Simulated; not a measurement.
`CN[SiH](F)OC` + `[SiH3]N[SiH2]Cl` → `CN([SiH3])[SiH2]Cl` + `CO[SiH](N)F`  (substitution at a C–N bond)

Gas-phase electronic energies from the program, PBE0-D4/def2-TZVP geometries. CCSD(T)/CBS is the MP2 limit (def2-TZVPP, def2-QZVPP) plus CCSD(T) − MP2 in def2-TZVPP, frozen cores. Functionals use def2-TZVPP. HSE06 is defined as in plane-wave codes. One conformer a species, not always the lowest.

`CN[SiH](F)OC`:

Cartesian coordinates in Å:
```
C -0.946 -1.214 2.112
N -0.080 -0.389 1.299
Si -0.314 -0.035 -0.331
F -1.388 1.121 -0.624
O 1.117 0.494 -0.895
C 1.304 1.221 -2.089
H -0.369 -1.920 2.718
H -1.586 -0.630 2.782
H -1.601 -1.805 1.467
H 0.617 0.126 1.811
H -0.861 -1.218 -1.030
H 0.597 2.052 -2.169
H 2.319 1.622 -2.086
H 1.189 0.575 -2.965
```

`[SiH3]N[SiH2]Cl`:

```xyz
10

Si    0.856    1.291    0.284
N     0.537   -0.396    0.044
Si   -0.931   -1.117   -0.448
Cl   -2.241   -1.444    1.115
H    -0.279    2.028   -0.323
H     0.966    1.646    1.724
H     2.130    1.679   -0.378
H     1.236   -1.035    0.399
H    -1.619   -0.205   -1.384
H    -0.655   -2.447   -1.033
```

`CN([SiH3])[SiH2]Cl`:

```xyz
13

C     0.008   -0.741    1.320
N    -0.114    0.049    0.094
Si   -1.061   -0.649   -1.179
Si    0.890    1.419   -0.084
Cl    2.865    0.922   -0.440
H    -0.964   -1.148    1.614
H     0.364   -0.120    2.146
H     0.707   -1.576    1.204
H    -2.443   -0.892   -0.683
H    -1.076    0.299   -2.318
H    -0.506   -1.959   -1.619
H     0.425    2.214   -1.239
H     0.904    2.184    1.184
```

`CO[SiH](N)F`:

Cartesian coordinates in Å:
```
C 1.235 0.011 -1.456
O 0.635 -0.450 -0.266
Si -0.770 0.097 0.342
N -0.843 -0.437 1.939
F -0.760 1.691 0.167
H 1.305 1.103 -1.474
H 0.673 -0.320 -2.336
H 2.242 -0.406 -1.513
H -1.973 -0.350 -0.391
H -1.708 -0.483 2.448
H -0.036 -0.455 2.539
```

```
          level  ΔE (kJ/mol)
     r2SCANh-D4         -0.5
       BHLYP-D4          0.5
   CAM-B3LYP-D4          0.6
           BLYP          5.1
        r2SCAN0          0.9
          HSE06          2.5
CCSD/def2-TZVPP          0.0
  MP2/CBS(def2)         -4.0
```

What does CCSD(T)/CBS give? (Best estimate.)

Computed: -1.7 kJ/mol. The listed levels differ from it by 1.2, 2.2, 2.3, 6.8, 2.6, 4.2, 1.7, -2.3 kJ/mol.

Largest T1 diagnostic among the species: 0.011.

In def2-TZVPP, CCSD(T) changes the Hartree–Fock value by −9.5 kJ/mol (the triples alone add −1.7 kJ/mol) and MP2 changes it by −11.7 kJ/mol. The D4 term adds −5.3 kJ/mol with B3LYP and −2.9 kJ/mol with PBE0; it sums over pairs of atoms, weighted by their polarisabilities, and B3LYP, whose exchange is more repulsive, gets the larger term. Leaving LDA and LC-ωPBE aside and taking each functional with its dispersion term where it has one, the values, not all of them listed here, spread over 4.5 kJ/mol, from revPBE-D4 to B2PLYP. LDA lies −4.5 kJ/mol from PBE without D4.

B3LYP here is the variant with VWN-RPA as its local correlation; programs differ in this.

CCSD(T)/CBS has its own doubt, a few kJ/mol and more with outer-core shells, so smaller differences from it don't rank the levels.

Wall-clock times of runs on species here (10 to 14 atoms): revPBE-D4/def2-TZVPP single point (4 runs), 1.1 to 4.8 s each on 2 to 4 threads, plus one NVIDIA H100 GPU for one of the runs; PBE0-D4/def2-TZVPP single point (4 runs), 1.5 to 5 s each on 2 to 4 threads, plus one NVIDIA H100 GPU for one of the runs; CAM-B3LYP-D4/def2-TZVPP single point (4 runs), 1.9 to 9.5 s each on 2 to 4 threads, plus one NVIDIA H100 GPU for one of the runs; LC-wPBE/def2-TZVPP single point, 6.5 s on one NVIDIA H100 GPU, with 2 threads; PBE0-D4/def2-TZVP relaxation (4 runs), 30 to 42 s each on 2 to 4 threads, plus one NVIDIA H100 GPU for one of the runs; PBE0-D4/def2-TZVP vibrational analysis (4 runs), 87 s to 1.9 min each on 2 to 4 threads, plus one NVIDIA H100 GPU for one of the runs. They ran on AMD EPYC 7R13 or AMD EPYC 9R45 (where recorded). Some hosts and some GPUs were shared, and the program was a development build.
